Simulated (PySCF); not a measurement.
C2H7FSi3, SMILES [SiH2](C#C[SiH2][SiH3])F. Atoms are numbered in the order given.

```xyz
13

F      2.9772     1.4126     1.0081
Si     2.8880    -0.0812     0.3757
C      1.1478    -0.4636    -0.0209
C     -0.0177    -0.7450    -0.2976
Si    -1.7839    -1.0762    -0.6805
Si    -3.0110     0.8417    -0.1032
H      3.3937    -1.0434     1.3875
H      3.7014    -0.1077    -0.8665
H     -1.9180    -1.3819    -2.1365
H     -2.2394    -2.2623     0.1051
H     -2.8398     1.1227     1.3534
H     -2.5170     2.0061    -0.8969
H     -4.4606     0.6238    -0.3967
```
Charge 0, spin multiplicity 1.

The structure is a stationary point at r2SCAN-D4/def2-SVP. This is a generated structure with no PubChem entry under its InChIKey; it may be hypothetical.

Two levels are set side by side: PBE/pcSseg-1 (PySCF) and KT2/pcSseg-1 (PySCF). GIAO shifts against CFCl3 (¹⁹F), TMS (²⁹Si), TMS (¹H), TMS (¹³C) at the same level; non-relativistic, no solvent, atoms listed together averaged. Differences are taken from unrounded values.

| quantity | KT2 |
|---|---|
| δ(¹⁹F) of F1 (ppm) | -247.4 |
| δ(²⁹Si) of Si2 (ppm) | -32.8 |
| δ(¹³C) of C3 (ppm) | 113.1 |
| δ(¹³C) of C4 (ppm) | 108.5 |
| δ(²⁹Si) of Si5 (ppm) | -97.2 |
| δ(²⁹Si) of Si6 (ppm) | -104.1 |
| δ(¹H) of H7, H8 (ppm) | 5.49 |
| δ(¹H) of H9, H10 (ppm) | 4.72 |

### Question
What does PBE give, and how far is it from KT2? (An estimate is asked for; the answer gives what the named calculation found.)

### Answer

```csv
quantity,PBE,PBE minus KT2
δ(¹⁹F) of F1 (ppm),-241.2,6.2
δ(²⁹Si) of Si2 (ppm),-33.6,-0.8
δ(¹³C) of C3 (ppm),120.6,7.5
δ(¹³C) of C4 (ppm),116.9,8.4
δ(²⁹Si) of Si5 (ppm),-100.2,-3.1
δ(²⁹Si) of Si6 (ppm),-106.9,-2.7
"δ(¹H) of H7, H8 (ppm)",5.55,0.06
"δ(¹H) of H9, H10 (ppm)",4.69,-0.03
```

Rough cost on one machine, each run with all the roots and properties that it gave: KT2 against PBE within a factor of 2.
